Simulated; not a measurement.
Results of a calculation; reference values are marked as such.
Task: The mean radii <r> (bohr) of the occupied orbitals of an atom or ion are listed with their occupations. Level of theory: Dirac Kohn-Sham, PBE, spin-unpolarised, spherical densities, finite nucleus; Fermi nuclear charge, rms radius of each element as measured or else 0.836 A^(1/3) + 0.57 fm (a radial shooting solver on a logarithmic mesh with Libxc functionals).

| orbital | occ. | <r> |
|---|---|---|
| 1s1/2 | 2 | 0.01302 |
| 2s1/2 | 2 | 0.05380 |
| 2p1/2 | 2 | 0.04333 |
| 2p3/2 | 4 | 0.05398 |
| 3s1/2 | 2 | 0.1402 |
| 3p1/2 | 2 | 0.1314 |
| 3p3/2 | 4 | 0.1505 |
| 3d3/2 | 4 | 0.1295 |
| 3d5/2 | 6 | 0.1351 |
| 4s1/2 | 2 | 0.3039 |
| 4p1/2 | 2 | 0.3015 |
| 4p3/2 | 4 | 0.3387 |
| 4d3/2 | 4 | 0.3341 |
| 4d5/2 | 6 | 0.3451 |
| 4f5/2 | 6 | 0.3313 |
| 4f7/2 | 8 | 0.3366 |
| 5s1/2 | 2 | 0.6267 |
| 5p1/2 | 2 | 0.6488 |
| 5p3/2 | 4 | 0.7277 |
| 5d3/2 | 4 | 0.8048 |
| 5d5/2 | 6 | 0.8317 |
| 6s1/2 | 2 | 1.342 |
| 6p1/2 | 2 | 1.467 |
| 6p3/2 | 3 | 1.655 |
| 5f5/2 | 5 | 1.153 |

Name the element and its charge.

Result: Z = 95, americium, charge +5: Am5+ in [Hg] 5f(5/2: 5, 7/2: 0) 6p(1/2: 2, 3/2: 3). The 1s radius gives Z: for a bare nucleus <r> = (2 gamma + 1)/(2Z) with gamma = sqrt(1 - (Z/c)^2), 0.01285 bohr for Z = 95, and screening makes it slightly larger (0.01302 here). The occupations add up to 90, and the charge is Z minus that.

The run behind this took 0.25 s on one thread (processor not recorded).
